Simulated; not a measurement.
Values are calculated unless marked as measured or tabulated.
Species: Mn2+. Configuration: [Ar] 3d4 4d1 (not the ground configuration).

Level of theory: scalar-relativistic Kohn-Sham, revPBE, spin-polarised, spherical densities, finite nucleus; open shells are filled with parallel spins first; Fermi nuclear charge, rms radius 3.7057 fm (a radial shooting solver on a logarithmic mesh with Libxc functionals).

Energy parts (eV):
total: -31483.210
kinetic: 31832.897
electron-nucleus: -74524.800
Hartree: 12609.333
exchange-correlation: -1400.640

Orbitals (lengths in bohr, moments of r in powers of bohr):
\begin{tabular}{lrrr}
orbital & occ. & eigenvalue (eV) & <r^4> \\ \hline
1s up & 1 & -6458.600 & 0.00006399 \\
1s down & 1 & -6458.622 & 0.00006398 \\
2s up & 1 & -773.6423 & 0.01492 \\
2s down & 1 & -771.6710 & 0.01478 \\
2p up & 3 & -659.4554 & 0.01156 \\
2p down & 3 & -657.9686 & 0.01142 \\
3s up & 1 & -115.9913 & 1.074 \\
3s down & 1 & -111.1966 & 1.095 \\
3p up & 3 & -84.3998 & 1.465 \\
3p down & 3 & -79.6745 & 1.521 \\
3d up & 4 & -35.2642 & 4.113 \\
3d down & 0 & -30.7684 & 4.886 \\
4d up & 1 & -10.2311 & 531.2 \\
\end{tabular}

The highest occupied level is 4d up at -10.231 eV. The configuration is held as typed, so some empty levels lie below it. Summed over all electrons, <r^2> = 32.06 bohr^2, which gives a Langevin (diamagnetic) susceptibility term of -25.4 x 10^-6 cm^3/mol. The electron density at the nucleus is 1.327e+04 e/bohr^3 (large components only). The spin density at the nucleus is -1.217 e/bohr^3 (1s -0.013, 2s -2.232, 3s 1.028).

Run time: the calculation behind this took 0.23 s of wall time on one thread (processor not recorded).
